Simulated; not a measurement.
Consider the formal exchange of groups at the Si–C bond: `B[SiH2]C(F)Cl` + `S=C[CH2][GeH3]` → `B[SiH2][CH2][GeH3]` + `FC(Cl)C=S`.

Program: an electronic-structure code. Geometries: PBE0-D4/def2-TZVP. ΔE: electronic, gas phase. CCSD(T)/CBS adds triple-zeta CCSD(T) − MP2 to the extrapolated MP2 energy (def2 sets, frozen cores). Functionals use def2-TZVPP. For Ge outer-core shells are correlated without core-valence functions, which leaves a few kJ/mol of doubt a bond. Scalar relativity is left out up to krypton. Each species was taken in one conformer, which may not be the lowest.

`B[SiH2]C(F)Cl`:

```xyz
10

B     0.964   -0.594   -1.540
Si    0.368   -0.502    0.376
C    -0.939    0.864    0.660
F    -2.028    0.650   -0.149
Cl   -1.472    0.874    2.358
H     1.584   -1.539   -1.928
H     0.755    0.289   -2.317
H    -0.213   -1.775    0.874
H     1.552   -0.141    1.209
H    -0.572    1.873    0.458
```

`S=C[CH2][GeH3]`:

Z-matrix (Å, degrees):
```
C
C 1 1.466
Ge 1 1.989 2 108.5
H 1 1.093 2 112.0 3 -116.8
H 1 1.090 2 112.1 3 117.8
S 2 1.616 1 126.3 3 -96.7
H 2 1.094 1 114.7 3 80.8
H 3 1.537 1 108.3 2 -174.5
H 3 1.533 1 108.3 2 65.2
H 3 1.536 1 109.2 2 -55.0
```

`B[SiH2][CH2][GeH3]`:

Cartesian coordinates in Å:
```
B 0.146 2.163 1.730
Si 0.560 0.848 0.267
C -0.655 -0.562 0.045
Ge -0.183 -1.805 -1.392
H 0.876 3.096 1.902
H -0.799 2.068 2.458
H 1.919 0.288 0.543
H 0.673 1.608 -1.016
H -1.650 -0.158 -0.166
H -0.731 -1.129 0.977
H 1.193 -2.434 -1.110
H -0.120 -1.055 -2.734
H -1.229 -2.930 -1.502
```

`FC(Cl)C=S`:

Cartesian coordinates in Å:
```
F -1.198 -1.217 0.104
C -0.177 -0.467 -0.385
Cl 1.301 -1.457 -0.430
C 0.083 0.691 0.524
S 0.209 2.203 0.018
H -0.402 -0.160 -1.405
H 0.184 0.407 1.574
```

```json
{"species": "`B[SiH2]C(F)Cl`", "PBE-D4 energy (Eh)": "-915.00733"}
{"species": "`S=C[CH2][GeH3]`", "PBE-D4 energy (Eh)": "-2554.43661"}
{"species": "`B[SiH2][CH2][GeH3]`", "PBE-D4 energy (Eh)": "-2434.27178"}
{"species": "`FC(Cl)C=S`", "PBE-D4 energy (Eh)": "-1035.17502"}
```

(1) Work out ΔE.

Largest T1 diagnostic among the species: 0.015.

## Answers

(1) ΔE = (-2434.27178) + (-1035.17502) − (-915.00733) − (-2554.43661) = -0.00286 Eh = -0.08 eV. CCSD(T)/CBS gives -0.15 eV.

In def2-TZVPP, CCSD(T) changes the Hartree–Fock value by −0.06 eV (the triples alone add −0.00 eV) and MP2 changes it by −0.06 eV.

Wall-clock times of runs on species here (7 to 13 atoms): PBE-D4/def2-TZVPP single point (4 runs), 2.6 to 4.8 s each; PBE0-D4/def2-TZVPP single point (4 runs), 3.1 to 6 s each; PBE0-D4/def2-TZVP relaxation (4 runs), 41 to 55 s each; PBE0-D4/def2-TZVP vibrational analysis (2 runs), 2 to 2.5 min each; CCSD(T)/def2-TZVPP single point (4 runs), 2.3 to 5 min each. They ran on 2 to 4 threads of Arm Neoverse N1 or Arm Neoverse V1 (where recorded). Some hosts were shared, and the program was a development build.
